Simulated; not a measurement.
The gradient vanishes at this geometry of C2H11NSi2 (drawn as C[SiH2]NC[SiH3]).

```xyz
16

C     -2.2855     0.8766    -1.2108
Si    -1.2066    -0.6329    -0.9632
N     -0.1042    -0.5548     0.3570
C      1.0132     0.3709     0.4260
Si     2.4330    -0.3435     1.4434
H     -2.9313     1.0506    -0.3465
H     -2.9229     0.7466    -2.0904
H     -1.6808     1.7736    -1.3692
H     -2.0644    -1.8234    -0.7132
H     -0.4084    -0.8270    -2.2076
H     -0.3923    -0.9234     1.2492
H      1.3945     0.5453    -0.5875
H      0.7375     1.3626     0.8163
H      3.4995     0.6743     1.6525
H      1.9062    -0.7608     2.7736
H      3.0125    -1.5346     0.7704
```
Charge 0, spin multiplicity 1.

Question: A frequency calculation with PBE0/def2-TZVP, restricted as run follows. What does it show?

Answer: Minimum. Vibrational wavenumbers (cm⁻¹): 41, 59, 129, 162, 172, 212 (the lowest ones). Another start of this set ends 0.77 kJ/mol lower at this level (same bonds; that end against this one: another conformation, C–N–Si–C torsions 173° against 66°; C1).
